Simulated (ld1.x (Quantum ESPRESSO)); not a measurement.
Logarithmic derivatives: palladium (Pd), ultrasoft

ld1.x (Quantum ESPRESSO) 7.5 input, shortened:

```
&input
   title='Pd', zed=46., rel=1, dft='PZ', iswitch=3,
   config='[Kr] 4d10 5s0 5p0'
 /
 &inputp
   pseudotype=3, tm=.true., lloc=-2, rcloc=1.35,
   nlcc=.true., new_core_ps=.true.
 /
6
5S  1  0   0.00   0.00  1.65  2.05  0.0
5S  1  0   0.00   1.20  1.65  2.05  0.0
4P  2  1   6.00   0.00  1.40  1.60  0.0
5P  3  1   0.00   0.00  1.40  1.60  0.0
4D  3  2  10.00   0.00  1.70  1.85  0.0
4D  3  2   0.00   2.20  1.70  1.85  0.0
 &test
   configts(1)='4p6 4d10 5s0 5p0'
 /
```

The phase is arctan(r·u′/u) with u = r·R(r), unwrapped; energies in Ry, scanned from -6 to 5 Ry. A pole is an energy at which the radial function vanishes at the test radius. The pseudo phase is shifted by a multiple of π to meet the all-electron one at the reference energy, and phase errors are pseudo minus all-electron; the curves can meet again beyond the range given. Levels narrower than the energy grid can be missing from the lists of poles.

Task: For each channel, where are the poles, and over which energies does the pseudopotential scatter like the atom?

Result:

```
channel  radius (bohr)  reference energy (Ry)  poles, all-electron  poles, pseudo  unbroken range about the reference energy with phases within 0.05 rad  phase error 1 Ry above the reference energy (rad)
      s           2.26                  -0.27                 3.92           3.83                                                             above -6.0                                             -0.001
      p           2.26                  -0.03                -3.66   -3.66, -1.37                                       not even at the reference energy                                             +0.583
      d           2.26                  -0.32                 0.26     0.30, 1.45                                                              below 1.1                                             +0.013
```

A Bessel basis up to 400 Ry misses an occupied level by 0.77 Ry, so cutoffs and ghosts were not judged. Its overlap operator is not positive definite in a basis up to 400 Ry (lowest eigenvalue s -0.05), so the file is unfit for use: the generalised eigenproblem breaks down once the basis is large enough, and its test numbers describe a broken file.

Phases in the d channel:

```tsv
E (Ry)	all-electron	pseudo
-6.00	1.391	1.395
-5.48	1.383	1.387
-4.96	1.373	1.377
-4.44	1.361	1.367
-3.92	1.347	1.354
-3.40	1.329	1.337
-2.88	1.306	1.315
-2.36	1.272	1.284
-1.84	1.218	1.234
-1.32	1.110	1.131
-0.80	0.728	0.761
-0.28	-1.063	-1.063
0.24	-1.563	-1.549
0.76	-1.704	-1.694
1.28	-1.795	-3.016
1.80	-1.887	-4.848
2.32	-2.010	-4.915
2.84	-2.227	-4.967
3.36	-2.696	-5.023
3.88	-3.525	-5.090
4.40	-4.094	-5.182
4.92	-4.346	-5.316
```

Timing: the run behind this took 1.8 s of wall time on one thread (processor not recorded).
